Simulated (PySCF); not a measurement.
This PySCF input asks for the NMR shieldings of `InChI=1S/C4H10ClFGe/c1-2-4(6)3-7-5/h4H,2-3,7H2,1H3/t4-/m1/s1`; the geometry comes from GFN2-xTB.

```python
import basis_set_exchange as bse
import numpy as np
from pyscf import gto, dft
from pyscf.prop import nmr

atoms = """
C    -2.539986    0.617010    0.375763
C    -1.473678   -0.266755   -0.260476
C    -0.065877    0.192870    0.093327
F     0.133944    0.030606    1.466023
C     1.033109   -0.588288   -0.603150
Ge    2.751770   -0.295319    0.363541
Cl    3.157779    1.767396    0.358873
H    -3.532733    0.250343    0.127465
H    -2.429466    0.615644    1.457284
H    -2.450433    1.641225    0.020150
H    -1.596763   -1.296838    0.081332
H    -1.571003   -0.252199   -1.347451
H     0.051092    1.269136   -0.083516
H     1.112285   -0.272120   -1.642724
H     0.791901   -1.651403   -0.593281
H     3.895317   -0.978632   -0.360828
H     2.725744   -0.770647    1.789896
"""
names = dict.fromkeys(["C", "F", "Ge", "Cl", "H"], "pcSseg-1")
basis = {el: gto.basis.parse(bse.get_basis(n, elements=[el], fmt="nwchem")) for el, n in names.items()}
mol = gto.M(atom=atoms, basis=basis, charge=0, verbose=0)
mf = dft.RKS(mol, xc="PBE0")
mf.grids.level = 2
mf.grids.alignment = dft.numint.BLKSIZE   # the property module wants whole blocks of grid points
mf.conv_tol = 1e-9
mf.kernel()

calc = nmr.RKS(mf)   # GIAO
C = mf.mo_coeff
Co = C[:, mf.mo_occ > 0]
resp = mf.gen_response(singlet=True, hermi=2)
def vind(x):   # induced exchange potential for any number of trial vectors
    d = np.einsum("pi,xij,qj->xpq", C, 2 * x.reshape(-1, C.shape[1], Co.shape[1]), Co, optimize=True)
    return np.einsum("xpq,pi,qj->xij", resp(d - d.transpose(0, 2, 1)), C, Co, optimize=True).ravel()
mo1, _ = nmr.rhf.solve_mo1(calc, with_cphf=vind)
sigma = calc.kernel(mo1)
for i, s in enumerate(sigma):   # ppm
    w = np.linalg.eigvalsh((s + s.T) / 2)
    print("%2d %-2s iso %8.1f  s11 %8.1f  s22 %8.1f  s33 %8.1f" % (i, mol.atom_pure_symbol(i), w.mean(), *w))
```

Question: What are the results?

Answer: 
```
 0 C  iso    173.4  s11    159.4  s22    173.1  s33    187.6
 1 C  iso    151.1  s11    138.9  s22    142.8  s33    171.6
 2 C  iso     92.3  s11     57.0  s22     80.7  s33    139.1
 3 F  iso    368.0  s11    349.0  s22    374.1  s33    380.8
 4 C  iso    154.5  s11    134.3  s22    154.9  s33    174.3
 5 Ge iso   1368.9  s11   1234.6  s22   1338.0  s33   1534.1
 6 Cl iso   1061.6  s11   1017.9  s22   1063.2  s33   1103.9
 7 H  iso     30.5  s11     25.7  s22     27.7  s33     38.3
 8 H  iso     30.1  s11     25.2  s22     29.8  s33     35.4
 9 H  iso     30.7  s11     26.3  s22     28.9  s33     37.0
10 H  iso     30.1  s11     25.6  s22     30.6  s33     34.0
11 H  iso     30.2  s11     24.8  s22     30.7  s33     35.1
12 H  iso     26.9  s11     23.6  s22     28.0  s33     29.2
13 H  iso     30.2  s11     25.3  s22     29.4  s33     35.9
14 H  iso     30.3  s11     25.4  s22     30.0  s33     35.6
15 H  iso     26.5  s11     19.1  s22     21.8  s33     38.6
16 H  iso     26.3  s11     20.0  s22     21.5  s33     37.4
```

These numbers come from an equivalent density-fitted implementation of the same equations, which agrees with the script to about 0.01 ppm for H and up to a few tenths of a ppm for heavy atoms, so last digits may differ.

Relativistic effects, spin–orbit coupling among them, are left out; they matter for Ge and for the light atoms bonded to it.

Size and cost of the density-fitted run: 200 basis functions, 67 s wall time on 1 thread of an Arm Neoverse N1, shared host; peak memory 1 GiB.
